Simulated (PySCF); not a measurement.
Several molecules and their computed UV-vis stick spectra, shuffled. The calculation used TDDFT wB97X-D/def2-SVPD, vertical, gas phase, core orbitals frozen in the response (PySCF). Geometries: PBE0-D3(BJ)/def2-SVP; one conformer of each isolated species. Triplets are in the Tamm–Dancoff approximation. Relativistic effects are left out although some hold elements past zinc.

A. `CSC1=CSC=C1`
B. `FC/C=C1\C[C@H]1Br`
C. `C=C=C=CC=O`
D. `OCCCCCCO`
E. `COc1ccccn1`

Lowest singlet levels (six at most, fewer where fewer were computed) with oscillator strengths:

1. 5.09 eV (f 0.109); 5.30 eV (f 0.000); 5.89 eV (f 0.001); 5.92 eV (f 0.038); 6.13 eV (f 0.014); 6.40 eV (f 0.007); T1 3.69 eV
2. 7.29 eV (f 0.001); 7.29 eV (f 0.015); 8.42 eV (f 0.008); 8.49 eV (f 0.049); 8.75 eV (f 0.001); 8.80 eV (f 0.010); T1 7.05 eV
3. 5.19 eV (f 0.073); 5.48 eV (f 0.003); 6.06 eV (f 0.000); 6.12 eV (f 0.161); 7.00 eV (f 0.000); 7.30 eV (f 0.584); T1 4.03 eV
4. 3.34 eV (f 0.000); 4.04 eV (f 0.000); 4.89 eV (f 0.644); 5.94 eV (f 0.000); 6.44 eV (f 0.001); 7.24 eV (f 0.325); T1 2.49 eV
5. 5.48 eV (f 0.022); 5.83 eV (f 0.003); 6.48 eV (f 0.410); 6.85 eV (f 0.035); 7.16 eV (f 0.011); 7.44 eV (f 0.036)

Question: Which spectrum belongs to which structure?

Answer: 1 = A, 2 = D, 3 = E, 4 = C, 5 = B.
- A: S1 at 5.09 eV, HOMO→LUMO (95%); Löwdin shares by element: HOMO sulfur 55%, carbon 27% or more (atoms not listed hold the other 18%); LUMO carbon 55% or more, sulfur 22% or more (atoms not listed hold the other 24%); HOMO -7.79 and LUMO 1.20 eV; point group Cs, 1 of its 6 listed states under f = 0.0005.
- B: S1 at 5.48 eV, HOMO→LUMO (61%), HOMO-1→LUMO (31%); Löwdin shares by element: HOMO carbon 46% or more, bromine 36% (atoms not listed hold the other 19%); LUMO carbon 48% or more, bromine 30% (atoms not listed hold the other 23%); HOMO -9.32 and LUMO 0.74 eV.
- C: S1 at 3.34 eV, HOMO-1→LUMO (88%); Löwdin shares by element: HOMO carbon 80% or more (atoms not listed hold the other 20%); LUMO carbon 70% or more (atoms not listed hold the other 31%); HOMO -9.42 and LUMO -1.22 eV; point group Cs, 3 of its 6 listed states under f = 0.0005.
- D: S1 at 7.29 eV, HOMO-1→LUMO+1 (42%), HOMO→LUMO (39%), HOMO→LUMO+3 (11%); Löwdin shares by element: HOMO oxygen 55%, carbon 14% or more (atoms not listed hold the other 31%); LUMO oxygen 17%, carbon 15% or more (atoms not listed hold the other 68%); HOMO -9.74 and LUMO 2.20 eV; point group C2.
- E: S1 at 5.19 eV, HOMO→LUMO (88%), HOMO-2→LUMO+1 (9%); Löwdin shares by element: HOMO carbon 49% or more, oxygen 20% (atoms not listed hold the other 31%); LUMO carbon 59% or more, nitrogen 18% (atoms not listed hold the other 24%); HOMO -8.54 and LUMO 1.02 eV; point group Cs, 2 of its 6 listed states under f = 0.0005.
A and E have S1 within 0.11 eV of each other; their strongest listed levels stand at 5.09 eV (f 0.109) and 7.30 eV (f 0.584).

Time and hardware: 5 timed runs behind this (TDDFT wB97X-D/def2-SVPD; inputs of 10 to 22 atoms) needed 95 s to 5.3 min of wall time each (median 1.7 min), on one thread (processor not recorded).
